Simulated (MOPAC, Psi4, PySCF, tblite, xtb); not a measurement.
Two rigid molecules brought together: HCl ··· C6F6 (SMILES Cl and Fc1c(F)c(F)c(F)c(F)c1F). Monomers: optimised at B3LYP-D3(BJ) (def2-TZVP), held rigid. Orientation: lowest of the rigid-body minima from ten starts at GFN2-xTB. R is the distance of the centres of mass, along which the second monomer moves.

Geometry at R = 3.06 Å (first 2 atoms: monomer A):
```
14

Cl     0.6410     0.0000     0.0000
H     -0.6410     0.0000     0.0000
F      3.9922     2.1462    -0.7695
C      3.8128     0.9554    -0.2017
C      3.8054    -0.1924    -0.9825
F      3.9782    -0.1038    -2.2995
C      3.6177    -1.4338    -0.3902
F      3.6104    -2.5341    -1.1396
C      3.4377    -1.5279     0.9830
F      3.2584    -2.7187     1.5506
C      3.4452    -0.3800     1.7637
F      3.2723    -0.4689     3.0807
C      3.6328     0.8614     1.1716
F      3.6402     1.9618     1.9209
```

Computed with: PM6, restricted, heats of formation (MOPAC); SAPT0/jun-cc-pVDZ, frozen core (Psi4); GFN1-xTB (xtb); RKS-B3LYP/6-31G* = restricted B3LYP/6-31G*, spherical d, no counterpoise correction (PySCF); GFN2-xTB (tblite).

Interaction energies in kcal/mol (negative: bound); R is the distance of the centres of mass, d the Cl1···C4 distance.

```
R / Å  d / Å    PM6  SAPT0/jun-cc-pVDZ  GFN1-xTB  RKS-B3LYP/6-31G*  GFN2-xTB
-----  -----  -----  -----------------  --------  ----------------  --------
2.47    2.79   1.98              18.88      6.89             23.22      3.80
2.64    2.94  -0.54               9.22      1.73             12.83     -0.97
2.83    3.11  -0.95               3.25     -0.98              6.23     -3.10
3.06    3.32  -0.86              -0.07     -2.17              2.29     -3.65
3.24    3.48  -0.90              -1.10     -2.39              0.87     -3.49
3.47    3.70  -0.96              -1.46     -2.31              0.08     -3.08
3.72    3.93  -0.86              -1.37     -2.08             -0.20     -2.59
4.05    4.24  -0.62              -1.07     -1.72             -0.24     -1.99
4.54    4.70  -0.36              -0.69     -1.25             -0.17     -1.28
5.27    5.41  -0.19              -0.37     -0.75             -0.11     -0.66
6.27    6.38  -0.10              -0.19     -0.39             -0.09     -0.29
7.53    7.61  -0.05              -0.10     -0.19             -0.06     -0.13
```

Lowest grid point: PM6 -0.96 kcal/mol at R = 3.47 Å; SAPT0/jun-cc-pVDZ -1.46 kcal/mol at R = 3.47 Å; GFN1-xTB -2.39 kcal/mol at R = 3.24 Å; RKS-B3LYP/6-31G* -0.24 kcal/mol at R = 4.05 Å; GFN2-xTB -3.65 kcal/mol at R = 3.06 Å.
